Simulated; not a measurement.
```yaml
crystal:
  periodic: [false, false, false]
  atoms:
    - {symbol: N, position_ang: [0.281901, 1.047734, -0.963032]}
    - {symbol: C, position_ang: [0.481212, 0.098190, 0.099813]}
    - {symbol: S, position_ang: [0.735208, -1.529767, -0.668501]}
    - {symbol: Se, position_ang: [-0.575424, 0.791983, -1.312555]}
    - {symbol: H, position_ang: [-0.575424, 0.791983, -1.362555]}
    - {symbol: H, position_ang: [0.229856, 1.979133, -0.574120]}
    - {symbol: H, position_ang: [1.330725, 0.367871, 0.656909]}
    - {symbol: H, position_ang: [0.472908, -2.186128, 0.451993]}
    - {symbol: H, position_ang: [-1.914382, -0.540148, 0.757427]}
basis:
  gaussian: {orbitals: cc-pVTZ, fitting: {mean_field: cc-pVTZ-jkfit}}
magnetization: {spin_polarized: true, initial_magnetization: 2}
hamiltonian: {xc: {name: PBEsol}, dispersion: d3bjatm}
accuracy: high
output: {forces: true}
```

```sh
$ dft run in.yaml --threads 4 --pin off --events-out ev --progress --plain --max-ram 10444MiB
```

Shortened log:

```
Functional definition: PBEsol
636 factors; integrals over basis functions are off by at most 7.8e-1 eV
mean field evaluation 1: about -71917.6723 eV, gradient 1.6e2 eV
mean field evaluation 2: about -71562.2450 eV, gradient 3.0e2 eV
mean field evaluation 4: about -71937.7057 eV, gradient 6.8e1 eV
mean field evaluation 8: about -71966.6132 eV, gradient 4.8e0 eV
mean field evaluation 16: about -71976.5112 eV, gradient 2.2e-2 eV
mean field -71976.51120696 eV, -2645.0879994243 hartree, gradient 5.2e-8 eV, S^2 2.004649; 2 other end points of the search recorded, 0 dependent functions left out
reference -71976.51121041 eV, -2645.0879995511 hartree; 35, 33 occupied and 172, 174 virtual orbitals, 636 factors
Total energy: -71976.61150622 eV, -2645.0916853539 hartree
Atom 0 at     0.281901     1.047734    -0.963032 Å, force   250.553702    78.807617   104.132124 eV/Å
Atom 1 at     0.481212     0.098190     0.099813 Å, force     3.286063    -3.905160     4.881020 eV/Å
Atom 2 at     0.735208    -1.529767    -0.668501 Å, force     0.884433     0.276577    -0.729458 eV/Å
Atom 3 at    -0.575424     0.791983    -1.312555 Å, force  -252.598854   -73.583521 177601.368838 eV/Å
Atom 4 at    -0.575424     0.791983    -1.362555 Å, force    -8.623876    -4.214320 -177714.712138 eV/Å
Atom 5 at     0.229856     1.979133    -0.574120 Å, force     5.274932     2.240707     2.540163 eV/Å
Atom 6 at     1.330725     0.367871     0.656909 Å, force     1.358479     0.492769     1.723297 eV/Å
Atom 7 at     0.472908    -2.186128     0.451993 Å, force    -0.303663    -0.245280     0.778951 eV/Å
Atom 8 at    -1.914382    -0.540148     0.757427 Å, force     0.168785     0.130612     0.017203 eV/Å
Dipole moment:     0.431420     0.572786    -0.074456 e Å
```

In this input one atom was put on top of another. The run converged. The result belongs to that input, not to the molecule as meant.
